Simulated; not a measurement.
The numbers below are computed, except where a source is named.
Charge is removed step by step from the 6p down level of Pa3+, starting from [Hg] 5f2 6p(up 3, down 3). Level of theory: scalar-relativistic Kohn-Sham, PBE, spin-polarised, spherical densities, finite nucleus; open shells are filled with parallel spins first (spin-orbit coupling, left out, can overturn this in heavy ions); Fermi nuclear charge, rms radius 5.6995 fm (a radial shooting solver on a logarithmic mesh with Libxc functionals).

| removed (e) | E - E(0) (eV) | eigenvalue (eV) | E minus straight line (eV) |
|---|---|---|---|
| 0 | 0.000 | -43.732 | 0.000 |
| 0.25 | 11.264 | -46.460 | -1.034 |
| 0.5 | 23.214 | -49.217 | -1.383 |
| 0.75 | 35.856 | -51.998 | -1.041 |
| 1 | 49.195 | -54.801 | 0.000 |

Removing the whole electron costs 49.195 eV by Delta-SCF, against 43.732 eV from minus the eigenvalue at the starting occupation. Slater's transition state (half an electron removed) gives 49.217 eV. Integrating minus the eigenvalue over the occupation (Janak's theorem) gives 49.233 eV. In this scalar-relativistic scheme the density is built from large components alone, so the theorem holds only approximately. The mean slope of the eigenvalue, de/dn, is 11.1 eV per electron.

Time and hardware: 5 timed runs behind this took 0.34 to 0.39 s of wall time each (median 0.35 s), on one thread (processor not recorded).
